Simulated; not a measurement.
C₁₀H₁₀Cl₂MoN⁻, that is MoCpCl2(py) with one electron more. The state is a triplet with charge -1. Geometry r2SCAN-D4/def2-SVP; atoms count from 1.

Cartesian coordinates in Å:
```
Mo 0.1993 -1.0600 0.9057
C -1.9192 -0.4732 0.3689
C -1.8869 -0.7016 1.7850
C -1.6333 -2.1018 2.0097
C -1.4816 -2.7192 0.7451
C -1.6759 -1.7329 -0.2779
H -2.1235 0.4777 -0.1292
H -2.0243 0.0531 2.5607
H -1.5118 -2.5837 2.9809
H -1.2041 -3.7603 0.5726
H -1.6198 -1.9046 -1.3542
Cl 1.8816 -2.6005 0.0165
Cl 1.3974 -0.3562 2.9098
N 0.9841 0.4939 -0.2027
C 1.0979 1.7791 0.2838
C 1.2491 2.8816 -0.5368
C 1.3279 2.7318 -1.9399
C 1.3083 1.4115 -2.4289
C 1.1675 0.3389 -1.5632
H 1.0608 1.8598 1.3750
H 1.3227 3.8696 -0.0696
H 1.4381 3.5918 -2.6066
H 1.4330 1.2037 -3.4979
H 1.2128 -0.6986 -1.9069
```

In the def2 sets Mo takes a core potential; there is no spin–orbit coupling. Single mean-field runs in def2-TZVP are fitted with def2-universal-jkfit. The relaxed charge -1 triplet is spin-contaminated (final ⟨S²⟩ up to 2.37, 2.00 for a pure state).

Question: Estimate the Mulliken populations from the PBE0/def2-TZVP orbitals of the program.

Answer: 
```tsv
atom	charge (e)	spin (α − β)	d electrons
Mo1	0.66	2.41	4.37
C2	-0.20	-0.07	–
C3	-0.18	0.03	–
C4	-0.20	0.03	–
C5	-0.14	-0.04	–
C6	-0.21	0.07	–
H7	0.12	0.01	–
H8	0.12	0.00	–
H9	0.12	0.00	–
H10	0.12	0.00	–
H11	0.12	0.00	–
Cl12	-0.55	0.05	–
Cl13	-0.55	0.05	–
N14	-0.18	-0.16	–
C15	-0.07	-0.13	–
C16	-0.10	0.07	–
C17	-0.20	-0.28	–
C18	-0.10	0.08	–
C19	-0.08	-0.15	–
H20	0.12	0.01	–
H21	0.08	0.00	–
H22	0.08	0.02	–
H23	0.08	0.00	–
H24	0.13	0.01	–
```
Mulliken values depend strongly on the basis.

Question: Where does the spin sit?

Answer: Summed by element: Mo 2.41, C -0.38, H 0.04, Cl 0.10, N -0.16, of 2 unpaired in all. Largest on single atoms: Mo1 2.41, C17 -0.28, N14 -0.16.

Question: And the Mayer bond orders between heavy atoms (over 0.3)?

Answer: Mo1–C2 0.40 (2.26 Å); Mo1–C3 0.40 (2.29 Å); Mo1–C4 0.31 (2.38 Å); Mo1–C5 0.32 (2.37 Å); Mo1–C6 0.38 (2.32 Å); Mo1–Cl12 0.79 (2.45 Å); Mo1–Cl13 0.80 (2.44 Å); Mo1–N14 0.73 (2.06 Å); C2–C3 1.30 (1.43 Å); C2–C6 1.25 (1.44 Å); C3–C4 1.24 (1.44 Å); C4–C5 1.39 (1.42 Å); C5–C6 1.26 (1.43 Å); N14–C15 1.21 (1.38 Å); N14–C19 1.19 (1.38 Å); C15–C16 1.53 (1.38 Å); C16–C17 1.32 (1.41 Å); C17–C18 1.35 (1.41 Å); C18–C19 1.51 (1.39 Å).
